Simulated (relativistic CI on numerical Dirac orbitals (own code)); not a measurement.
**What each ingredient does to the levels of Bh XCIX**

Base calculation: Dirac-Coulomb-Breit CI, KLI orbitals optimised for each configuration, model QED, unscaled Slater integrals.

Configuration list (outside the closed core 1s2): 2s2 2p5, 2s 2p6, 2s2 2p4 3s, 2s2 2p4 3p, 2s2 2p4 3d, 2p6 3s, 2p6 3p, 2s 2p5 3s, 2p6 3d, 2s 2p5 3p, 2s2 2p4 4s, 2s2 2p4 4p, 2s 2p5 3d, 2s2 2p4 4d, 2s2 2p3 3s2, 2s2 2p4 4f, 2s2 2p3 3s 3p, 2s2 2p4 5s, 2s2 2p3 3s 3d, 2s2 2p4 5p, 2s2 2p3 3p2, 2s2 2p4 5d, 2s2 2p4 5f, 2s2 2p4 5g, 2s2 2p3 3p 3d, 2s2 2p3 3d2, 2s 2p4 3s2, 2s 2p5 4s, 2s 2p5 4p, 2s 2p4 3s 3p, 2s 2p5 4d, 2s 2p5 4f, 2s 2p4 3s 3d, 2s 2p4 3p2, 2s 2p4 3p 3d, 2s 2p5 5s. Levels of other configurations are missing.

The lowest level and the first level of each name with at least 55 % of one term (blank where a level has no safe partner in the second run):

```tsv
Level	Base (eV)	Shift (eV)
2s2 2p5 2P°_3/2	0.0	0.0
2s2 2p5 2P°_1/2	8551.6	+90.9
2s 2p6 2S_1/2	9420.9	+15.8
2s2 2p4 3s 4P_5/2	17140.9	+53.3
2s2 2p4 3s 2P_3/2	17160.7	+51.4
2s2 2p4 3s 2S_1/2	17258.7	+23.7
2s2 2p4 3p 2P°_1/2	17500.6	+4.4
2s2 2p4 3p 4D°_7/2	19842.2	+61.4
2s2 2p4 3d 2D_3/2	20188.4	+32.5
2s2 2p4 3d 4F_9/2	20552.7	+74.7
2s2 2p4 3d 2P_1/2	20578.0	+66.0
2s2 2p4 3s 4P_3/2	25738.8	+133.3
2s2 2p4 3s 2D_5/2	25751.1	+161.0
2s2 2p4 3s 2P_1/2	25755.6	+132.6
```

At this charge energies of transitions that change n are usually good to better than 1 %, and those within a shell (Δn = 0) to a few per cent.

Problem. One thing was changed in a second run, which moved the levels as shown. Which?
A. configuration mixing switched off
B. QED terms removed
C. P86 correlation estimate
D. non-relativistic limit
E. Breit term removed

Solution. E. Breit term removed. The Breit term mainly narrows fine-structure intervals, so removing it widens them.

LS names give the leading component of a level, which can be under half, so a name can repeat, a term be missing and a line seem to break the LS rules.

Run times: of two timed runs behind this, the shorter took 2.1 s of wall time and the longer 4.1 s, on one thread (processor not recorded).
